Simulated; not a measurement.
At, configuration [Xe] 4f14 5d10 6s1.5 6p5.5 (fractional occupations, a model configuration). All-electron calculation, Dirac Kohn-Sham, PBE, spin-unpolarised, spherical densities, point nucleus; open shells fill j = l - 1/2 first. Program: a radial shooting solver on a logarithmic mesh with Libxc functionals.

Normalised radial functions P(r) = r R(r) (large component), r in bohr:

```
   r/bohr * 5p1/2 (the largest magnitude, 1.3, reaches the edge; | marks zero)
 0.001729                             |*
 0.002013                             |*
 0.002343                             |*
 0.002728                             |*
 0.003176                             |*
 0.003727                             |*
 0.004339                             |*
 0.005051                             | *
  0.00588                             | *
 0.006845                             | *
 0.007969                             |  *
 0.009277                             |  *
   0.0108                             |   *
  0.01267                             |    *
  0.01475                             |    *
  0.01718                             |     *
     0.02                             |      *
  0.02328                             |      *
   0.0271                             |      *
  0.03155                             |      *
  0.03673                             |      *
   0.0431                             |    *
  0.05018                             |  *
  0.05841                             *
    0.068                          *  |
  0.07917                       *     |
  0.09216                    *        |
   0.1073                   *         |
   0.1249                   *         |
   0.1466                      *      |
   0.1706                           * |
   0.1986                             |    *
   0.2313                             |          *
   0.2692                             |              *
   0.3134                             |             *
   0.3649                             |        *
   0.4248                             |*
   0.4985                   *         |
   0.5803          *                  |
   0.6756    *                        |
   0.7865  *                          |
   0.9156     *                       |
    1.066          *                  |
    1.241                *            |
    1.445                     *       |
    1.695                         *   |
    1.973                           * |
    2.297                            *|
    2.675                             *
    3.114                             *
    3.625                             *
     4.22                             *
    4.912                             *
    5.765                             *
    6.711                             *
    7.813                             *
    9.096                             *
```

5p1/2: eigenvalue -139.19 eV, 3 radial nodes at r = 0.0598, 0.177, 0.430 bohr, <r> = 0.835 bohr, 90 % of the charge inside 1.20 bohr.

Cost: the calculation behind this took 0.21 s on one thread (processor not recorded).
